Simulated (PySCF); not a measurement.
## Static response to an electric field

Species: C2H7NSSi2.
Atom-mapped SMILES: `[CH3:1][Si@@H:2]([C:3]#[N:4])[S:5][SiH3:6]` (hydrogens: H7, H8, H9 on C1; H10 on Si2; H11, H12, H13 on Si6)

Structure used (GFN2-xTB), in Å, numbered top down from 1:
```
atom  x, y, z in Å
C1     2.4721    0.0970    0.0832
Si2    0.6794   -0.3361   -0.3235
C3     0.0327   -1.5334    0.9605
N4    -0.3950   -2.2403    1.7539
S5    -0.4903    1.4683   -0.1737
Si6   -2.5351    0.8181   -0.3384
H7     2.5584    0.5120    1.0843
H8     2.8566    0.8364   -0.6134
H9     3.1072   -0.7820    0.0265
H10    0.4577   -0.9718   -1.6212
H11   -2.7682   -0.1877    0.6859
H12   -2.7113    0.2655   -1.6766
H13   -3.2685    2.0544   -0.1365
```

Level: CAM-B3LYP/def2-SVPD (PySCF), static field, nuclei fixed, core orbitals frozen in the response. The polarisability tensor in these axes (au):

```
x   115.24  -3.79   0.03
y    -3.79  97.36  -8.13
z     0.03  -8.13  86.01
```

Task: Diagonalise the tensor; give its mean and Δα, where Δα² is half the sum of the squared differences of the eigenvalues.

Result: Principal values 81.68, 100.82 and 116.11 au; mean 99.53 au = 14.75 Å³ = 16.41 × 10⁻⁴⁰ C²·m²/J; Δα = 29.88 au (30 % of the mean).

Task: What is the dipole moment, and where does it point?

Result: (1.07, 1.45, -2.37) D, 2.98 D in size, pointing from the negative to the positive side. Measured along this direction, the outermost atoms are N4 at the negative end and H8 at the positive end.

Task: Sum over states: ᾱ = Σ f/ω², ω in Eh. What share falls to these 8 lowest TDDFT singlets (eV, f)? 5.89, 0.0139; 6.23, 0.0069; 6.43, 0.0015; 7.04, 0.0055; 7.21, 0.0099; 7.30, 0.0250; 7.35, 0.0362; 7.39, 0.0286.

Result: They add up to 1.91 au, 1.9 % of the 99.53 au; the largest single term is 0.50 au, from the state at 7.35 eV. Terms in order: 0.30, 0.13, 0.03, 0.08, 0.14, 0.35, 0.50, 0.39 au. Higher excitations give the rest. The strengths listed sum to 0.127.

Task: Orientational against electronic polarisability at 250 K (dilute gas, rigid molecules)?

Result: In Gaussian units μ²/3kT = 85.53 Å³ against 14.75 Å³, a ratio of 5.80; the Debye molar polarisation (4π/3)N_A(α + μ²/3kT) is 253.0 cm³/mol, leaving out the vibrational part.

Task: Traceless (Buckingham) quadrupole moment about the centre of nuclear charge: eigenvalues?

Result: -18.81, 1.62, 17.19 D·Å. The values depend on the origin, since the dipole doesn't vanish. The electronic extent ⟨r²⟩ about the same centre is 1282 bohr², a root-mean-square distance of 2.26 Å for the 70 electrons.

Task: Find the Langevin capture rate constant for NH4+ (18.034 u) meeting this molecule (132.984 u), k = 2.342 × 10⁻⁹ cm³/s × √(α in Å³ / reduced mass in u).

Result: The reduced mass is 15.88 u, so k = 2.26 × 10⁻⁹ cm³/s. The formula leaves out the permanent dipole, which adds to the capture rate.

Task: What would n − 1 = 2πNα be for an ideal gas of these molecules at 400 K and 1 atm, electronic part alone?

Result: N = p/kT = 1.8347 × 10¹⁹ cm⁻³, so n − 1 = 2π × N × 14.75 × 10⁻²⁴ cm³ = 1700 × 10⁻⁶ at long wavelengths, for an ideal gas.

Geometry: GFN2-xTB, one conformer, isolated molecule.

Time and hardware: the TDDFT CAM-B3LYP/def2-SVPD run behind this (13 atoms in its input) took 82 s of wall time on one thread (processor not recorded).
